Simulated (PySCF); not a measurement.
PySCF was given this input for Si(OH)(OMe)(SH)2 with one S–H bond (S5–H11) stretched to 1.8 times its length:
```python
from pyscf import gto, scf, mcscf
import numpy

mol = gto.M(
    atom='''
C     2.27858865    1.09423595   -0.00766024
O     1.06805365    0.94941428    0.68299512
Si   -0.21721386    0.04142982    0.32899387
O    -1.17250282    0.00589387    1.62160991
S    -1.35303120    0.88466481   -1.30708449
S     0.41776429   -1.96476080   -0.08119065
H     2.70248488    0.11790893   -0.24934711
H     2.96211921    1.63828973    0.64286219
H     2.12635607    1.65941640   -0.93012138
H    -1.42237764    0.80961997    2.07095912
H     0.34755259    0.67294616   -2.96594228
H    -0.79099408   -2.49864100   -0.09007151
''',
    basis='sto-3g',
    verbose=4,
)

mf = scf.RHF(mol)
mf.kernel()
mc = mcscf.CASSCF(mf, 3, 2)
mc.fix_spin_(ss=0.0)
mc.kernel()
occ = numpy.linalg.eigvalsh(mc.fcisolver.make_rdm1(mc.ci, mc.ncas, mc.nelecas))[::-1]
ss = mc.fcisolver.spin_square(mc.ci, mc.ncas, mc.nelecas)[0]
print('natural occupations', occ.round(4), ' <S^2>', round(ss, 4))
```

Task: Give the dipole moment of the RHF/STO-3G reference, before the CASSCF step.

Result: 1.00 D

Task: What HOMO energy does the RHF/STO-3G reference give?

Result: -6.76 eV

Task: Give the SCF-reference Mulliken (on the basis functions themselves) charges in atom order from the RHF/STO-3G reference, before the CASSCF step.

Result: C1 -0.05, O2 -0.48, Si3 0.96, O4 -0.52, S5 -0.08, S6 -0.10, H7 0.06, H8 0.07, H9 0.06, H10 0.20, H11 -0.08, H12 -0.03

Task: Predict the nuclear repulsion energy, which here depends only on the geometry and not on the method.

Result: 470.6152 Eh

Task: What is the computed HOMO-LUMO gap of the RHF/STO-3G reference?

Result: 9.80 eV
